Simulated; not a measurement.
Program: an electronic-structure code. Geometries: PBE0-D4/def2-TZVP. ΔE: electronic, gas phase. CCSD(T)/CBS is the MP2 limit (def2-TZVPP, def2-QZVPP) plus CCSD(T) − MP2 in def2-TZVPP, frozen cores. Double bonds are as drawn, so ΔE can hold a change between cis and trans. Functionals use def2-TZVPP. B3LYP here is the variant with VWN-RPA as its local correlation; programs differ in this. Each species was taken in one conformer, which may not be the lowest.

`[CH3][Al]([OH])[AlH2]` + `C/C=C/N` → `CC/C=C/N` + `[OH][AlH][AlH2]`  (formal exchange of groups at a C–Al bond)

```tsv
level	ΔE (kJ/mol)	difference from CCSD(T)/CBS
PBE-D4	47.4	4.6
r2SCAN-D4	49.4	6.6
PBE0-D4	44.7	1.9
B3LYP-D4	44.2	1.4
ωB97X-V	40.2	-2.6
ωB97M-V	44.7	1.9
B2PLYP	44.5	1.7
PBE	48.7	5.9
r2SCAN	49.8	7.0
PBE0	45.7	2.9
B3LYP	45.9	3.1
HF/def2-TZVPP	33.8	-9.0
MP2/def2-TZVPP	42.5	-0.3
SCS-MP2/def2-TZVPP	38.9	-3.9
CCSD/def2-TZVPP	40.2	-2.6
CCSD(T)/def2-TZVPP	41.3	-1.5
HF/def2-QZVPP	34.0	-8.8
MP2/def2-QZVPP	43.4	0.6
SCS-MP2/def2-QZVPP	40.0	-2.8
HF/CBS(def2)	34.0	-8.8
MP2/CBS(def2)	44.0	1.2
CCSD/CBS(def2)	41.7	-1.1
CCSD(T)/CBS	42.8	0
```

Largest T1 diagnostic among the species: 0.013.

In def2-TZVPP, CCSD(T) changes the Hartree–Fock value by +7.5 kJ/mol (the triples alone add +1.2 kJ/mol) and MP2 changes it by +8.7 kJ/mol.

CCSD(T)/CBS has its own doubt, a few kJ/mol and more with outer-core shells, so smaller differences from it don't rank the levels.

Wall-clock times of runs on species here (7 to 14 atoms): PBE-D4/def2-TZVPP single point (4 runs), 2 to 3.6 s each on 2 to 4 threads; PBE0-D4/def2-TZVP vibrational analysis (3 runs), 55 s to 2.6 min each on 2 threads. They ran on Arm Neoverse V1 or Arm Neoverse V2. The hosts were shared with other jobs. The program was a development build.
